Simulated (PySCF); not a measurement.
One of the candidates below gave these computed data.

All candidates are C6H13PSi2.

| technique | computed result |
| --- | --- |
| 13C NMR | chemical shifts (computed TMS as zero) by class: 138.1 (1 C), 124.1 (1 C), 117.1 (1 C), 86.7 (1 C), 27.5 (1 C), -6.5 (1 C) ppm [GIAO PBE0/pcSseg-1] |
| 1H NMR | chemical shifts (computed TMS as zero) by class: 6.09 (1 H), 5.98 (1 H), 5.67 (1 H), 4.81 (2 H), 4.54 (2 H), 3.23 (2 H), 0.58 (1 H), 0.18 (3 H) ppm [GIAO PBE0/pcSseg-1] |
| Rotational structure | rotational constants A, B, C: 2.935, 0.293, 0.284 GHz [GFN2-xTB] |
| Dipole | 0.92 D [PBE0/pcSseg-1] |
| NMR, other nuclei | isotropic shieldings of nuclei other than C and H, by class: 395 (1 Si), 419 (1 Si), 632 (1 P) ppm [GIAO PBE0/pcSseg-1] |

Electronic properties: PySCF, gas phase, density fitting. Levels stand in brackets. Isolated species at its GFN2-xTB geometry (one conformer only). NMR classes are plain means over equivalent atoms (diastereotopic ones count apart unless rotation or inversion swaps them), as if these changed places fast.

Question: Which candidate is it?
A. `C=C(C)C#C[SiH2]P[SiH2]C`
B. `Cc1c([SiH3])[pH]c([SiH3])c1C`
C. `C=CCC#C[SiH2]P[SiH2]C`

Answer: C. It is `C=CCC#C[SiH2]P[SiH2]C`. Numbering: `[CH2:1]=[CH:2][CH2:3][C:4]#[C:5][SiH2:6][PH:7][SiH2:8][CH3:9]`. 6 carbons fall into 6 classes; from least to most shielded: alkene CH carbon [C2] (138.1 ppm), terminal =CH2 carbon [C1] (124.1 ppm), alkyne carbon [C4] (117.1 ppm), alkyne carbon [C5] (86.7 ppm), allylic carbon [C3] (27.5 ppm), Si-methyl carbon [C9] (-6.5 ppm). Hydrogen classes from least to most shielded: 1 H on a terminal =CH2 carbon, C1 (6.09 ppm), 1 H on an alkene CH carbon, C2 (5.98 ppm), 1 H on a terminal =CH2 carbon, C1 (5.67 ppm), 2 H on an SiH2 silicon, Si6 (4.81 ppm), 2 H on an SiH2 silicon, Si8 (4.54 ppm), 2 H on an allylic carbon, C3 (3.23 ppm), 1 H on a three-coordinate phosphorus, P7 (0.58 ppm), 3 H on an Si-methyl carbon, C9 (0.18 ppm). The other shieldings belong to: 395 ppm, SiH2 silicon [Si8]; 419 ppm, SiH2 silicon [Si6]; 632 ppm, three-coordinate phosphorus [P7]. The optimised geometry has point group C1 and is an asymmetric top.

The others, at the same levels:
- `Cc1c([SiH3])[pH]c([SiH3])c1C` fails: it has 3 carbon classes against 6; its computed 13C shifts are 168.4 (2 C), 143.0 (2 C), 21.5 (2 C) ppm, 1H shifts are 5.07 (1 H), 4.44 (6 H), 2.40 (6 H) ppm and rotational constant A is 1.617 GHz (against 2.935 GHz).
- `C=C(C)C#C[SiH2]P[SiH2]C` fails: its computed 13C shifts are 134.2 (1 C), 132.5 (1 C), 120.0 (1 C), 94.1 (1 C), 26.6 (1 C), -6.3 (1 C) ppm, 1H shifts are 5.81 (1 H), 5.75 (1 H), 4.82 (2 H), 4.57 (2 H), 2.01 (3 H), 0.56 (1 H), 0.18 (3 H) ppm and rotational constant A is 2.795 GHz (against 2.935 GHz).

Each candidate is one conformer, not necessarily the lowest. The conformers computed, where there is a choice (atom-mapped SMILES and torsion angles):
- `[CH2:1]=[CH:2][CH2:3][C:4]#[C:5][SiH2:6][PH:7][SiH2:8][CH3:9]`: C1–C2–C3–C4 -3°, C5–Si6–P7–Si8 153°, Si6–P7–Si8–C9 72°
- `[CH2:1]=[C:2]([CH3:3])[C:4]#[C:5][SiH2:6][PH:7][SiH2:8][CH3:9]`: C5–Si6–P7–Si8 144°, Si6–P7–Si8–C9 74°

Time and hardware: 3 timed runs behind this (PBE0/pcSseg-1 NMR shielding; inputs of 22 atoms) needed 1.7 to 2.6 min of wall time each, on one thread of Arm Neoverse N1 (where recorded). Some hosts were shared with other jobs.
